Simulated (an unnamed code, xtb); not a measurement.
## Ranking isomers of C5H12FN

8 gas-phase structures of C5H12FN, from a drawn sample of its isomers (lower ones may exist). Each was relaxed with GFN2-xTB; where two conformers were screened, the lower at r2SCAN-D4/def2-SVP is listed:

A. `CCNCCCF`, a singlet
B. `CN(C)CCCF`, a singlet
C. `CC(C)(CN)CF`, a singlet
D. `CNC[C@H](C)CF`, a singlet
E. `C[C@H](F)CCCN`, a singlet
F. `C[C@H](CF)[C@@H](C)N`, a singlet
G. `CC[C@H](F)CCN`, a singlet
H. `CC[C@H](CN)CF`, a singlet

Task: Which do you expect lowest at r2SCAN-D4/def2-SVP, and how would the others follow?

Result: Calculated order at r2SCAN-D4/def2-SVP: G (0.000), E (0.029), F (0.064), C (0.070), H (0.212), D (0.347), A (0.371), B (0.608) eV. Less than 1 kcal/mol parts G and E; E and F; F and C; D and A, so the order within those pairs means little.

Energies above the lowest of each column, in eV; the last columns are at PBE0-D3(BJ)/def2-SVP geometries and were run for some of them only (a dash: not run or not comparable):

```tsv
structure	GFN2-xTB	HF/STO-3G	r2SCAN-D4/def2-SVP	PBE0-D3(BJ)/def2-SVP	CCSD(T)/def2-SVP + ΔMP2/def2-TZVPP
G	0.065	0.000	0.000	0.000	0.016
E	0.083	0.070	0.029	0.009	0.016
F	0.051	0.122	0.064	0.062	0.009
C	0.071	0.156	0.070	0.086	0.000
H	0.154	0.163	0.212	0.186	0.151
D	0.087	0.162	0.347	0.348	–
A	0.076	0.115	0.371	–	–
B	0.000	0.264	0.608	–	–
```

CCSD(T)/def2-SVP + ΔMP2/def2-TZVPP puts C lowest of those it was run on, with E and F and G within 1 kcal/mol; GFN2-xTB picks B. CCSD(T)/def2-SVP + ΔMP2/def2-TZVPP orders those it was run on as C (0.000), F (0.009), E (0.016), G (0.016), H (0.151) eV. Less than 1 kcal/mol parts C and F; F and E; E and G, so the order within those pairs means little. Flexible structures stand in one conformer each, not always the lowest. Frequencies (GFN2-xTB) were run for C, E, F, G, H alone. ΔMP2 is the change of the MP2 energy from the smaller to the larger basis.

Over these structures GFN2-xTB departs from r2SCAN-D4/def2-SVP by 0.187 eV on average once a common shift is removed. The r2SCAN-D4/def2-SVP energy: about 1.7 s on a shared host (unnamed code).

Hardware used for the timed runs behind this: 4 threads of Arm Neoverse V2. The machines were shared, and the unnamed code was a development build.
